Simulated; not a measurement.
The numbers below are computed, except where a source is named.
Species: Hg4+. Configuration: [Xe] 4f14 5d8. Code: a radial shooting solver on a logarithmic mesh with Libxc functionals. Model: scalar-relativistic Kohn-Sham, PBE, spin-unpolarised, spherical densities, finite nucleus; Fermi nuclear charge, rms radius 5.4648 fm.

Unscreened Slater integrals over Kohn-Sham orbitals (hartree).

integral,value
"F0(5d,5d)",0.67399
"F2(5d,5d)",0.35518
"F4(5d,5d)",0.23765
"F0(5d,5p)",0.75322
"F2(5d,5p)",0.38130
"G1(5d,5p)",0.46332
"G3(5d,5p)",0.28865
"F0(5d,4f)",0.86432
"F2(5d,4f)",0.20982
"F4(5d,4f)",0.098700
"G1(5d,4f)",0.066245
"G3(5d,4f)",0.064148
"G5(5d,4f)",0.051843
"F0(5d,5s)",0.78419
"G2(5d,5s)",0.30900
"F0(5p,5p)",0.87621
"F2(5p,5p)",0.47357
"F0(5p,4f)",1.0791
"F2(5p,4f)",0.33532
"G2(5p,4f)",0.12321
"G4(5p,4f)",0.10567
"F0(5p,5s)",0.93079
"G1(5p,5s)",0.62184
"F0(4f,4f)",1.8959
"F2(4f,4f)",0.94641
"F4(4f,4f)",0.60375
"F6(4f,4f)",0.43733
"F0(4f,5s)",1.2033
"G3(4f,5s)",0.16037
"F0(5s,5s)",1.0008

Derived for the open shells (J is the average intra-shell exchange parameter used in DFT+U). 5d: Racah B = F2/49 - 5 F4/441 = 0.004554 hartree, C = 35 F4/441 = 0.01886 hartree, C/B = 4.14, F4/F2 = 0.669, J = (F2 + F4)/14 = 0.04234 hartree.

The calculation behind this took 0.22 s (wall time) on one thread (processor not recorded).
